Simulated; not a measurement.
Ionisation ladder of radon, from Rn I to Rn XI. Each ion is in the ground configuration listed by NIST, and IE = E(next ion) - E(this ion). Calculated with a radial shooting solver on a logarithmic mesh with Libxc functionals: non-relativistic Kohn-Sham, r2SCAN, spin-polarised, spherical densities, point nucleus; open shells are filled with parallel spins first (spin-orbit coupling, left out, can overturn this in heavy ions); meta-GGA in the generalised Kohn-Sham scheme; relativity is left out, which matters for an element this heavy.

species,configuration,E (hartree),"IE, Delta-SCF (eV)","IE, NIST (eV)",kind,error (eV)
Rn I,[Rn],-21871.2411,11.906,10.749,exp.,+1.158
Rn II,[Hg] 6p5,-21870.8035,19.761,19.0,theory,+0.771
Rn III,[Hg] 6p4,-21870.0773,27.876,29,semi-emp.,-1.524
Rn IV,[Hg] 6p3,-21869.0529,40.291,37,theory,+3.391
Rn V,[Hg] 6p2,-21867.5722,49.884,53,theory,-3.016
Rn VI,[Hg] 6p1,-21865.7390,59.476,64,theory,-4.524
Rn VII,[Hg],-21863.5533,81.502,88,theory,-6.498
Rn VIII,[Xe] 4f14 5d10 6s1,-21860.5582,94.206,102,theory,-7.794
Rn IX,[Xe] 4f14 5d10,-21857.0962,159.54,154,theory,+5.5
Rn X,[Xe] 4f14 5d9,-21851.2332,179.86,174,theory,+6.0
Rn XI,[Xe] 4f14 5d8,-21844.6235,200.62,195,theory,+5.6

Reference values: NIST Atomic Spectra Database (exp. = measured, semi-emp. = semi-empirical, theory = theoretical value adopted there). Errors are taken from the NIST values before rounding. The ionisation energy per charge of the ion left behind rises most, in proportion, at Rn IX ([Xe] 4f14 5d10), from 11.776 to 17.726 eV. Relativity is left out here, which matters for elements this heavy. Open shells are spherical and high-spin; term and fine-structure splittings are not resolved.

Cost: 12 timed runs behind this took 0.16 to 2.9 s of wall time each (median 0.18 s), on one thread (processor not recorded).
